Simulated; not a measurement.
Clusters of 6 atoms, binary: gap (eV) at several levels, gas phase, relaxed structures. Clusters are the lowest isomers that short searches found in that spin, judged at the geometry's level. Core potentials for Mo, W in the def2 sets, no spin–orbit coupling. HOMO and LUMO are taken over both spins. Singlets are spin-restricted. The structures are stationary points that may keep the symmetry of their start. Remarks come from the PBE and PBE0 runs and from stability tests at other levels; not every state was tested.

| species | state | geometry | PBE-D4/def2-SVP | PBE-D4/def2-TZVP | r2SCAN-D4/def2-TZVP | PBE0-D4/def2-SVP | remarks |
| --- | --- | --- | --- | --- | --- | --- | --- |
| AlSi5 | doublet | r2SCAN-D4/def2-SVP | 0.95 | 0.94 | 1.44 | 2.45 | – |
| P2S4⁺ | doublet | PBE0-D4/def2-SVP | 0.99 | 1.02 | 1.49 | 3.15 | – |
| Ge5C | singlet | PBE-D4/def2-SVP | 2.79 | 2.76 | 3.02 | 4.19 | – |
| Si3Ge3 | singlet | PBE0-D4/def2-SVP | 2.14 | 2.12 | 2.32 | 3.57 | restricted SCF unstable in HF |
| Li5Si | doublet | PBE-D4/def2-TZVP | 0.40 | 0.42 | 0.85 | 1.20 | – |
| Mo3P3 | doublet | PBE0-D4/def2-SVP | 0.50 | 0.51 | 0.81 | 2.47 | – |
| Al4B2 | singlet | B3LYP-D4/def2-SVP | 1.35 | 1.36 | 1.47 | 2.55 | – |
| Ge5Se | singlet | r2SCAN-D4/def2-SVP | 1.86 | 1.83 | 2.01 | 3.21 | – |
| B3W3 | doublet | PBE-D4/def2-SVP | 0.80 | 0.75 | 1.28 | 2.53 | – |

(1) Estimate the column for PBE0-D4/def2-TZVP.

(1) AlSi5 2.46; P2S4⁺ 3.10; Ge5C 4.17; Si3Ge3 3.56; Li5Si 1.24; Mo3P3 2.47; Al4B2 2.57; Ge5Se 3.19; B3W3 2.48.

Time and hardware: 84 timed runs behind this (inputs of 6 atoms) took 0.6 s to 8.9 min of wall time each (median 8.8 s), on 4 threads of various AMD EPYC, Arm Neoverse and Intel Xeon processors. For example: PBE-D4/def2-SVP single point (13 runs), 0.6 to 12 s each; PBE0-D4/def2-SVP relaxation (3 runs), 12 s to 8.9 min each. This isn't a like-for-like benchmark. The hosts were shared with other jobs. The program was a development build.
